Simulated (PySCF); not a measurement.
Two-dimensional NMR puzzle

Compound of formula C₆H₄FNO₂. Correlations simulated from computed shifts and the bond graph:

HSQC (one-bond C–H):
```csv
δH,δC
8.54,127.1
8.44,119.6
7.84,135.7
7.70,128.9
```

COSY cross peaks (H two or three bonds apart, from the bond graph; peaks can be absent where the dihedral angle is near 90°):
```csv
δH,δH
8.54,7.84
7.84,7.70
```

HMBC (two and three bonds, from the bond graph):
```csv
δH,δC
8.54,"152.9, 135.7, 128.9, 119.6"
8.44,"172.5, 152.9, 128.9, 127.1"
7.84,"172.5, 152.9, 128.9, 127.1"
7.70,"172.5, 135.7, 127.1, 119.6"
```

Carbons without hydrogens: δ 172.5, 152.9.

All values are calculated (PySCF): shielding tensors at PBE0/pcSseg-1 (GIAO), GFN2-xTB structure. No solvent model, non-relativistic, a single conformation, equivalent nuclei averaged.

Chemical shifts δ = σref − σ; ¹H and ¹³C against TMS, all at this level.

Exchangeable hydrogens are left out of these lists.

Q: Assemble the structure.

A: SMILES O=[N+]([O-])c1cccc(F)c1.

Atoms are numbered as in `[O:1]=[N+:2]([O-:3])[c:4]1[cH:5][cH:6][cH:7][c:8]([F:9])[cH:10]1` (H(Xn): hydrogen on atom n).

δC 172.5 is C8, an aromatic carbon bearing fluorine. δC 152.9 is C4, an aromatic carbon bearing nitrogen. δC 135.7 is C6, an aromatic CH (δH 7.84). δC 128.9 is C7, an aromatic CH (δH 7.70). δC 127.1 is C5, an aromatic CH (δH 8.54). δC 119.6 is C10, an aromatic CH (δH 8.44). HMBC from δH 8.54 reaches the proton-free carbon C4. HMBC from δH 8.44 reaches the proton-free carbons C8, C4. HMBC from δH 7.84 reaches the proton-free carbons C8, C4. HMBC from δH 7.70 reaches the proton-free carbon C8. COSY links 8.54–7.84, 7.84–7.70.

The shifts were computed for this structure.

Shifts are as computed. Against solution values, carbons near 30 ppm lie about +3 ppm off and those near 130 ppm about +5 ppm. Of 1211 compounds with measured shifts, 218 miss one by over three times the rms of a fit or turn the order of signals round; such compounds aren't used in these exercises.

Run time: the PBE0/pcSseg-1 NMR shielding run behind this (14 atoms in its input) needed 23 s of wall time on one thread (processor not recorded).
